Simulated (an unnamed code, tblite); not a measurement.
Cost and result up the ladder for `C[Si](C)(C)[Si](C)(C)[Si](C)(C)[Si](C)(C)[Si](C)(C)[Si](C)(C)C` (62 atoms). Total charge 0; singlet. Geometry: PBE-D4/def2-SVP.

The unnamed code on 2 threads of AMD EPYC 7R13 on a shared host and a share (18 GiB) of an NVIDIA H100 80GB HBM3; xTB runs through tblite. Times are rough, summed over both states, and most runs start from the orbitals of an earlier one. PBE0-D4/def2-TZVP serves as the yardstick here, not as an exact answer. The other state is a triplet.

The xTB rows come from tblite. Single mean-field runs in def2-TZVP are fitted with def2-universal-jkfit.

xTB has no spin-polarisation term.

```csv
level,functions,vertical triplet (eV),difference from PBE0-D4/def2-TZVP (eV)
PBE-D4/def2-TZVP (with forces),908,4.20,-0.44
GFN1-xTB,194,3.11,-1.53
PBE0-D4/def2-TZVP,908,4.64,0.00
GFN2-xTB,152,3.38,-1.25
```

Task: Estimate how long each takes.

Result: PBE-D4/def2-TZVP (with forces) 21 s; PBE0-D4/def2-TZVP 22 s. On shared hardware such times vary by a factor of up to 3.

The machines and some GPUs were shared, so the times are rough. The unnamed code was a development build.
